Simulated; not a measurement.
`BB(C)C` + `C[SiH2]O` → `BO[SiH2]C` + `CBC` at 700 K and 1 bar (cleavage of the B–B bond).

Program: an electronic-structure code. Geometries: PBE0-D4/def2-TZVP. ΔE: electronic, gas phase. CCSD(T)/CBS adds triple-zeta CCSD(T) − MP2 to the extrapolated MP2 energy (def2 sets, frozen cores). This one scheme is used for every species. One conformer a species, not always the lowest.

| species | CCSD(T)/CBS energy (Eh) | H − E (kJ/mol) | S (J/(mol·K)) |
| --- | --- | --- | --- |
| `BB(C)C` | -130.47941 | 331.3 | 440.2 |
| `C[SiH2]O` | -405.96945 | 239.4 | 390.4 |
| `BO[SiH2]C` | -431.39483 | 285.2 | 445.7 |
| `CBC` | -105.11307 | 282.8 | 377.9 |

H − E and S are ideal-gas, rigid-rotor, harmonic terms from PBE0-D4/def2-TZVP, for one conformer and one mirror image of each species. 1 Eh = 2625.50 kJ/mol, R = 8.31446 J/(mol·K).

Problem. By hand: ΔE, ΔH, ΔS and ΔG.

Solution. ΔE = (-431.39483) + (-105.11307) − (-130.47941) − (-405.96945) = -0.05904 Eh = -155.0 kJ/mol. Δ(H − E) = 285.2 + 282.8 − 331.3 − 239.4 = -2.7, so ΔH = -157.7 kJ/mol. ΔS = 445.7 + 377.9 − 440.2 − 390.4 = -7.0 J/(mol·K). ΔG = -157.7 − 700 × (-7.0)/1000 = -152.8 kJ/mol.

Problem. By hand: the equilibrium constant, and the temperature at which ΔG would vanish if ΔH and ΔS stayed fixed.

Solution. log₁₀ K = −ΔG/(RT ln 10) = 11.4. ΔG = 0 at ΔH/ΔS = 22529 K, far beyond where these terms or the molecules hold.

The number of gas molecules stays the same, so ΔS is small and ΔH decides. A doubt of 5 kJ/mol in ΔE shifts log₁₀ K by 0.4 here. Other conformers and mirror images would add mixing entropy, several J/(mol·K) or more a flexible species. Modes under 60 cm⁻¹, often nearly free rotors, make the harmonic entropy too high. These are equilibria of isolated gas molecules and say nothing of rates. Largest T1 diagnostic: 0.012 (customary marks: 0.02 for closed shells, 0.045 for open ones).

Wall times of runs on species here (9 to 12 atoms): PBE0-D4/def2-TZVP relaxation (4 runs), 19 to 31 s each; PBE0-D4/def2-TZVP vibrational analysis (4 runs), 63 s to 2.4 min each. They ran on 2 threads of AMD EPYC 9R45 or Arm Neoverse V2 (where recorded). Some hosts were shared with other jobs. The program was a development build.
